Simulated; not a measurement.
All-electron atom: neutral meitnerium in [Rn] 5f14 6d7 7s2 (a chosen configuration; the ground configuration is not known).

All-electron calculation, scalar-relativistic Kohn-Sham, PBE, spin-polarised, spherical densities, finite nucleus; open shells are filled with parallel spins first (spin-orbit coupling, left out, can overturn this in heavy ions); Fermi nuclear charge, rms radius 6.02 fm (estimated from 0.836 A^(1/3) + 0.57 fm); hard spherical wall at 3 bohr. Program: a radial shooting solver on a logarithmic mesh with Libxc functionals.

Energy parts (eV):
| part | energy |
|---|---|
| total | -1186052.56 |
| kinetic | 1534476.39 |
| electron-nucleus | -3131632.00 |
| Hartree | 428765.67 |
| exchange-correlation | -17662.62 |

Orbitals (lengths in bohr, moments of r in powers of bohr; r(max) is where P^2 peaks; r(90%) holds 90 % of the orbital's charge):
| orbital | occ. | eigenvalue (eV) | <r^2> | r(max) | r(90%) | <r> |
|---|---|---|---|---|---|---|
| 1s down | 1 | -178447.8 | 0.0001548 | 0.005670 | 0.0196 | 0.01033 |
| 1s up | 1 | -178447.8 | 0.0001548 | 0.005670 | 0.0196 | 0.01033 |
| 2s up | 1 | -35820.91 | 0.002259 | 0.03618 | 0.0685 | 0.04335 |
| 2s down | 1 | -35820.80 | 0.002259 | 0.03618 | 0.0685 | 0.04335 |
| 2p up | 3 | -27432.16 | 0.002286 | 0.03305 | 0.0708 | 0.04307 |
| 2p down | 3 | -27432.06 | 0.002286 | 0.03305 | 0.0708 | 0.04307 |
| 3s up | 1 | -9505.579 | 0.01464 | 0.1043 | 0.167 | 0.1129 |
| 3s down | 1 | -9505.540 | 0.01464 | 0.1043 | 0.167 | 0.1129 |
| 3p up | 3 | -7257.720 | 0.01721 | 0.1119 | 0.182 | 0.1216 |
| 3p down | 3 | -7257.680 | 0.01721 | 0.1119 | 0.182 | 0.1216 |
| 3d up | 5 | -5810.393 | 0.01464 | 0.09254 | 0.173 | 0.1120 |
| 3d down | 5 | -5810.318 | 0.01464 | 0.09255 | 0.173 | 0.1120 |
| 4s up | 1 | -2651.564 | 0.06555 | 0.2311 | 0.344 | 0.2410 |
| 4s down | 1 | -2651.476 | 0.06555 | 0.2311 | 0.344 | 0.2410 |
| 4p up | 3 | -1923.287 | 0.08172 | 0.2564 | 0.386 | 0.2683 |
| 4p down | 3 | -1923.209 | 0.08171 | 0.2564 | 0.386 | 0.2683 |
| 4d up | 5 | -1372.105 | 0.08814 | 0.2590 | 0.408 | 0.2770 |
| 4d down | 5 | -1372.012 | 0.08813 | 0.2590 | 0.408 | 0.2770 |
| 4f up | 7 | -848.5634 | 0.08041 | 0.2189 | 0.402 | 0.2640 |
| 4f down | 7 | -848.4736 | 0.08041 | 0.2189 | 0.402 | 0.2640 |
| 5s up | 1 | -647.9288 | 0.2562 | 0.4626 | 0.673 | 0.4787 |
| 5s down | 1 | -647.7118 | 0.2562 | 0.4626 | 0.673 | 0.4787 |
| 5p up | 3 | -407.9552 | 0.3407 | 0.5266 | 0.780 | 0.5511 |
| 5p down | 3 | -407.7692 | 0.3407 | 0.5267 | 0.780 | 0.5511 |
| 5d up | 5 | -210.4221 | 0.4437 | 0.5809 | 0.903 | 0.6257 |
| 5d down | 5 | -210.2463 | 0.4434 | 0.5810 | 0.902 | 0.6256 |
| 6s up | 1 | -92.7231 | 1.137 | 0.9347 | 1.43 | 1.009 |
| 6s down | 1 | -91.9046 | 1.128 | 0.9329 | 1.42 | 1.005 |
| 6p up | 3 | -33.2265 | 1.813 | 1.147 | 1.83 | 1.276 |
| 6p down | 3 | -31.7083 | 1.798 | 1.142 | 1.82 | 1.270 |
| 5f up | 7 | -29.7683 | 0.7233 | 0.6553 | 1.20 | 0.7842 |
| 5f down | 7 | -29.3808 | 0.7157 | 0.6551 | 1.19 | 0.7807 |
| 6d up | 5 | 12.3237 | 2.857 | 1.531 | 2.24 | 1.618 |
| 6d down | 2 | 14.2670 | 2.854 | 1.526 | 2.25 | 1.617 |
| 7s up | 1 | 17.0773 | 3.738 | 1.970 | 2.44 | 1.858 |
| 7s down | 1 | 18.8277 | 3.752 | 1.972 | 2.45 | 1.863 |
| 7p up | 0 | 42.9041 | 3.956 | 2.175 | 2.53 | 1.890 |
| 7p down | 0 | 44.3418 | 3.974 | 2.176 | 2.53 | 1.895 |
| 6f up | 0 | 51.5753 | 3.821 | 2.005 | 2.47 | 1.882 |
| 6f down | 0 | 53.4033 | 3.837 | 2.010 | 2.47 | 1.888 |
| 7d up | 0 | 80.1053 | 3.755 | 2.336 | 2.58 | 1.808 |
| 7d down | 0 | 81.4246 | 3.758 | 2.338 | 2.58 | 1.809 |

The highest occupied level is 7s down at 18.828 eV. The pressure on the wall is 1290 GPa. The density falls to 0.001 e/bohr^3 at r = 2.90 bohr. The electron density at the nucleus is 3.075e+07 e/bohr^3 (large components only). Spin moment in Bohr magnetons: 3. Summed over all electrons, <r^2> = 60.57 bohr^2, which gives a Langevin (diamagnetic) susceptibility term of -48 x 10^-6 cm^3/mol. The spin density at the nucleus is -66.3 e/bohr^3 (1s -0.6, 2s -8.2, 3s 3.0, 4s 5.3, 5s 0.5, 6s -114.5, 7s 48.2).

Cost: the run behind this needed 0.44 s on one thread (processor not recorded).
